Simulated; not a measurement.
An input meant for Zr₂Si₂ (charge 0, singlet).

```yaml
crystal:
  periodic: [false, false, false]
  atoms:
    - {symbol: Zr, position_ang: [-0.045234, 1.488546, -0.638091]}
    - {symbol: Zr, position_ang: [0.081353, -1.307901, -0.952774]}
    - {symbol: Si, position_ang: [1.313638, -0.034165, 0.832046]}
    - {symbol: Si, position_ang: [-1.349747, -0.146479, 0.758819]}
basis:
  gaussian: {orbitals: def2-mTZVP}
magnetization: {spin_polarized: true, initial_magnetization: 4}
hamiltonian: {xc: {name: wB97M-V}}
scf: {omitted_lower_state_checks: [starts]}
```

```sh
$ dft run in.yaml --threads 2 --pin off --events-out ev --progress --plain --max-ram 4352MiB
```

Output, abridged:

```
Functional definition: wB97M-V
1140 factors; integrals over basis functions are off by at most 2.2e-4 eV
372 factors; integrals over basis functions are off by at most 1.1e-5 eV
mean field evaluation 1: about -18301.9834 eV, gradient 2.0e1 eV
mean field evaluation 2: about -18302.9177 eV, gradient 1.7e1 eV
mean field evaluation 4: about -18304.7083 eV, gradient 2.1e0 eV
mean field evaluation 8: about -18304.9026 eV, gradient 3.7e-1 eV
mean field evaluation 16: about -18304.9095 eV, gradient 7.5e-3 eV
mean field evaluation 32: about -18304.9095 eV, gradient 6.4e-5 eV
mean field -18304.90948311 eV, -672.6930159912 hartree, gradient 3.0e-6 eV, S^2 6.026520; 0 other end points of the search recorded, 0 dependent functions left out
reference -18304.90952902 eV, -672.6930176781 hartree; 28, 24 occupied and 82, 86 virtual orbitals, 1140 factors
Total energy: -18304.90952902 eV, -672.6930176781 hartree
Checks for a lower state left out: starts
```

Problem. Something in this input is off. What?

Solution. The spin is set far too high (4 unpaired electrons typed, 0 in the singlet as meant). The calculation finished and met its thresholds. The result belongs to that input, not to the species as meant.

The run behind this (4 atoms in its input) took 70 s on 2 threads of Arm Neoverse V1. The host was shared, and the program was a development build.
